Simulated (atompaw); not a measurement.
# How hard is this Be (Z = 4) PAW (atompaw) potential?

beryllium (Be), PAW, made with atompaw 4.2.0.5 (PBEsol, scalar-relativistic). Core [He], reference 2s1.5 2p0 (charge +0.5). Waves: 2s (bound): rc 1.80 bohr; 2s channel at 4.1 Ry: rc 3.00 bohr; 2p (bound, empty): rc 3.00 bohr; 2p channel at 0.15 Ry: rc 3.00 bohr. Local part: bessel scheme, radius 2.25 bohr. Core correction: smooth core density matched at 2.75 bohr. Augmentation charge: besselshape compensation charge, radius 2.65 bohr; PAW radius 3.00 bohr; waves and projectors: custom rrkj gramschmidtortho.

The pseudo-atom Hamiltonian at the reference potential is diagonalised in spherical Bessel functions j_l(qr) that vanish at 20 bohr, with q² up to the cutoff. All-electron valence levels (Ry): 2s -0.6913, 2p -0.4108.

Problem. How do the lowest levels (Ry) of each channel move with the cutoff, and are there ghosts?

Solution.

| cutoff (Ry) | s #1 | s #2 | p #1 | d #1 | d #2 | f #1 | f #2 | Σ f·Δε (mRy) |
| --- | --- | --- | --- | --- | --- | --- | --- | --- |
| 8 | -0.6905 | -0.1153 | -0.4106 | -0.0320 | 0.0497 | 0.0368 | 0.1509 | 1.3 |
| 10 | -0.6911 | -0.1153 | -0.4107 | -0.0320 | 0.0497 | 0.0368 | 0.1509 | 0.4 |
| 12 | -0.6913 | -0.1153 | -0.4107 | -0.0320 | 0.0497 | 0.0368 | 0.1509 | 0.1 |
| 15 | -0.6913 | -0.1154 | -0.4108 | -0.0320 | 0.0497 | 0.0368 | 0.1509 | 0.1 |
| 400 | -0.6913 | -0.1154 | -0.4108 | -0.0320 | 0.0497 | 0.0368 | 0.1509 | 0.0 |

Result: no extra level below or beside the all-electron valence levels (s, p, d, f tested); 10 mRy is reached at 6 Ry and 1 mRy at 10 Ry.

The atompaw run behind this took 0.73 s (wall time) on one thread (processor not recorded).
